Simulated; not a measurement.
The numbers below are computed, except where a source is named.
Neutral indium, 49 electrons, occupied as [Kr] 4d10 5s2 5p(up 0.75, down 0.25) (fractional occupations, a model configuration). Level of theory: non-relativistic Kohn-Sham, PBE, spin-polarised, spherical densities, point nucleus; relativity is left out, which matters for an element this heavy (a radial shooting solver on a logarithmic mesh with Libxc functionals).

Unscreened Slater integrals over Kohn-Sham orbitals (hartree). They are taken over the spin-up orbitals.

| integral | value |
|---|---|
| F0(5p,5p) | 0.24378 |
| F2(5p,5p) | 0.12525 |
| F0(5p,5s) | 0.27744 |
| G1(5p,5s) | 0.17145 |
| F0(5p,4d) | 0.31762 |
| F2(5p,4d) | 0.068960 |
| G1(5p,4d) | 0.023518 |
| G3(5p,4d) | 0.019618 |
| F0(5s,5s) | 0.33141 |
| F0(5s,4d) | 0.41426 |
| G2(5s,4d) | 0.050350 |
| F0(4d,4d) | 0.77617 |
| F2(4d,4d) | 0.38575 |
| F4(4d,4d) | 0.25245 |

Derived for the open shells (J is the average intra-shell exchange parameter used in DFT+U). 5p: J = F2/5 = 0.02505 hartree.

Timing: the run behind this took 0.16 s (wall time) on one thread (processor not recorded).
